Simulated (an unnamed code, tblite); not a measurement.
Group IV nanocrystal family: gap (eV) at several levels, gas phase, relaxed structures; the unnamed code, xTB through tblite. Core potentials for Sn in the def2 sets, no spin–orbit coupling. A dash marks a value that wasn't run or was left out as unsound. The structures are stationary points that may keep the symmetry of their start.

```
                         species    state            geometry  GFN1-xTB  GFN2-xTB  PBE-D4/def2-SVP  PBE-D4/def2-TZVP  PBE0-D4/def2-TZVP
                         Ge14H20  singlet     PBE-D4/def2-SVP      3.32      4.21             4.59              4.47               6.07
                          C10H16  singlet     PBE-D4/def2-SVP      8.89     12.24             6.91              6.46               8.50
                          C30H34  singlet     PBE-D4/def2-SVP      7.85      9.84             5.57                 –                  –
                     Si6H12, rod  singlet   B3LYP-D4/def2-SVP      3.03      3.29             5.47              5.23               6.97
                         Si51H52  singlet  r2SCAN-D4/def2-SVP      2.23      2.27             3.19                 –                  –
                         Ge10H16  singlet     PBE-D4/def2-SVP      3.42      4.62             5.12              4.99               6.68
Si10H18S, disc, 1 of the caps SH  singlet     PBE-D4/def2-SVP      2.78      3.07             4.04              3.98               5.76
                         Sn20H28  singlet     PBE-D4/def2-SVP      1.53      1.04             2.89              2.85               4.36
```

**Question.** Estimate the column for PBE0-D4/def2-SVP.

**Answer.** Ge14H20 6.22; C10H16 9.06; C30H34 7.62; Si6H12, rod 7.22; Si51H52 4.67; Ge10H16 6.84; Si10H18S, disc, 1 of the caps SH 5.87; Sn20H28 4.41.

Over the 6 species that have every level, the mean is 3.83 at GFN1-xTB, 4.74 at GFN2-xTB, 4.84 at PBE-D4/def2-SVP, 4.66 at PBE-D4/def2-TZVP, 6.60 at PBE0-D4/def2-SVP, 6.39 at PBE0-D4/def2-TZVP. Orbital gaps grow with the share of exact exchange and aren't one observable across functionals.

Cost: r2SCAN-D4/def2-SVP relaxation in the unnamed code (103 atoms), 50 s on one NVIDIA H100 GPU, with 11 threads. The hosts and some GPUs were shared with other jobs. The unnamed code was a development build.
